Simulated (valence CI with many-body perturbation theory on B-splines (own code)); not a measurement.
**Es⁹³⁺ in brief**

Computed by configuration interaction combined with many-body perturbation theory (CI+MBPT): four valence electrons over a frozen Dirac-Fock core [He], a basis of 11 s, 11 p, 9 d, 7 f, 5 g, 2 h, 1 i functions for each j, with the one-electron correlation potential Σ1, the two-electron term Σ2, the three-electron term Σ3, Breit, model QED; selected CI, second order for the rest (own B-spline code, finite nucleus).

The last digits are not significant, and no measured levels were compared; by estimate large intervals hold to a few tenths of a per cent, small ones and those within an open d or f shell to about a per cent. Among the levels kept, up to 390 cm⁻¹ of a level comes from second order outside the variational space, and about a tenth of that is noise between levels of different J, which matters for small intervals.

Levels are named by their leading jj configuration (3d3/2^4 stands for four electrons in 3d with j = 3/2), which in mixed levels can hold well under half, so a name can repeat and another be missing.

Rates and lifetimes use the calculated energies. Strong lines usually hold to 10 to 20 %, long lifetimes can be off by a factor of two.

(1) What is the ground level?

(2) Where does the other parity begin?

(3) Among levels below 2167.7 Ry, which E1 lines absorb most strongly from the ground level?

(4) What is the ionisation energy?

(5) Name the longest-lived excited levels whose lifetime is computed, and their main decay.

Answers

(1) (2s^2 2p1/2^2) J=0, composition 67 % 2s2 2p2 3P + 33 % 2s2 2p2 1S.

(2) At (2s 2p1/2^2 2p3/2) J=2, 461.0 Ry.

(3) to (2s^2 2p1/2 3d3/2) J=1 at 0.05281 nm, f = 0.909; to (2s 2p1/2^2 2p3/2) J=1 at 0.1935 nm, f = 0.469; to (2s 2p1/2^2 3p1/2) J=1 at 0.05610 nm, f = 0.283.

(4) 37441 eV; NIST lists 37400 ± 400 eV (theoretical).

(5) (2s^2 2p1/2 2p3/2) J=2 at 425.3 Ry lives 47.4 ps, mostly by E2 to (2s^2 2p1/2^2) J=0; (2s 2p1/2^2 2p3/2) J=2 at 461.0 Ry lives 13.5 ps, mostly by E1 to (2s^2 2p1/2 2p3/2) J=1.

The run behind this took 3.3 min of wall time on one thread of Arm Neoverse V2. The host was shared with other jobs.
